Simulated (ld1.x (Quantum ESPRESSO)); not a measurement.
## Configuration tests for Lr (TM)

```json
{
  "Element": "lawrencium (Lr)",
  "Generator": "ld1.x (Quantum ESPRESSO) 7.5",
  "Type": "norm-conserving Troullier–Martins (Kleinman–Bylander form)",
  "Functional": "PBE",
  "Relativity": "fully relativistic",
  "Frozen core": "[Xe] 4f14 5d10 6s2",
  "Valence charge": "23",
  "Reference configuration": "5f14 6p6 6d0 7s2 7p1",
  "Partial waves": "6p (bound): rc 2.05 bohr; 6d (bound, empty): rc 3.65 bohr; 5f (bound): rc 0.80 bohr; 7s (bound): rc 3.10 bohr",
  "Local potential": "the s channel",
  "Core correction": "a·sin(br)/r model core inside 0.40 bohr"
}
```

Open shells are filled in proportion to 2j + 1 (rel_dist='average').

Occupied shells without a wave of their own: 7p. They enter only through the test configuration that unscreens the potential, and ld1.x also counts them in the model core charge.

Energies are relative to the spin-unpolarised reference configuration 5f14 6p6 6d0 7s2 7p1; without spin polarisation the order of configurations can differ from experiment. Not all tests gave a result: 2 of 7 tests not solved or not reliable. The frozen-core shift is the all-electron ΔE with the core orbitals held at their reference shape minus the fully relaxed ΔE.

ld1.x takes every shell without a wave as core, so the model core holds the 7p electrons as well and exchange and correlation see them twice. This cancels in the reference configuration, but the file is broken for other ones, and its errors say nothing about a proper core correction.

```csv
valence configuration,charge,ΔE all-electron (eV),error AE − PS (meV),frozen-core shift (meV)
5f14 6p6 6d0 7s2 7p0,+1,4.007,+386,0.0
5f14 6p6 6d0 7s1 7p0,+2,18.826,+508,+0.4
5f14 6p5 6d0 7s2 7p1,+1,39.827,-181,+17
5f13 6p6 6d0 7s2 7p1,+1,20.731,-738,+99
5f14 6p6 6d1 7s1 7p1,0,3.658,-3.8,n/a
```

Levels in the configuration 5f14 6p5 6d0 7s2 7p1:

| level | all-electron (eV) | pseudo (eV) |
| --- | --- | --- |
| 5f j=5/2 | -27.319 | -27.973 |
| 5f j=7/2 | -24.625 | -25.283 |
| 6p j=1/2 | -58.307 | -58.760 |
| 6p j=3/2 | -39.108 | -39.424 |
| 7s j=1/2 | -13.915 | -13.910 |
| 7p j=1/2 | -8.971 | -7.693 |
| 7p j=3/2 | -6.984 | -6.607 |

The potential misses its own reference levels by up to 0.6 eV.

The run behind this took 5.5 s on one thread (processor not recorded).
